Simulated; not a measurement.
These are the eigenvalues of the occupied orbitals of an atom or ion with whole-number occupations (Ry). Calculated with a radial shooting solver on a logarithmic mesh with Libxc functionals: Dirac Kohn-Sham, PBEsol, spin-unpolarised, spherical densities, finite nucleus; Fermi nuclear charge, rms radius of each element as measured or else 0.836 A^(1/3) + 0.57 fm.

orbital  eigenvalue
1s1/2     -7226.568
2s1/2     -1314.789
2p1/2     -1265.829
2p3/2     -1063.783
3s1/2     -322.3783
3p1/2     -299.9828
3p3/2     -254.2909
3d3/2     -217.6247
3d5/2     -208.0542
4s1/2     -76.79665
4p1/2     -66.89621
4p3/2     -55.40417
4d3/2     -39.30483
4d5/2     -37.16329
4f5/2     -16.14078
4f7/2     -15.62322
5s1/2     -14.73547
5p1/2     -11.13992
5p3/2      -8.73138
5d3/2      -3.56971
5d5/2      -3.24441
6s1/2      -1.59771
6p1/2      -0.76338
6p3/2      -0.50034

Which element is it, and in what charge state? The configuration may be excited. Open shells, if any, are shared by 2j + 1.

Answer. Z = 86, radon, charge 0: Rn in [Rn]. The list shows which subshells hold electrons but not how many an open one holds; the 1s level, -3613.3 hartree, gives Z - s = 85.0 by -(Z - s)^2/2, which with screening and relativity narrows Z to a few neighbours, and the depths of the outer levels then fix element, charge and occupations together.

Timing: the run behind this took 0.17 s of wall time on one thread (processor not recorded).
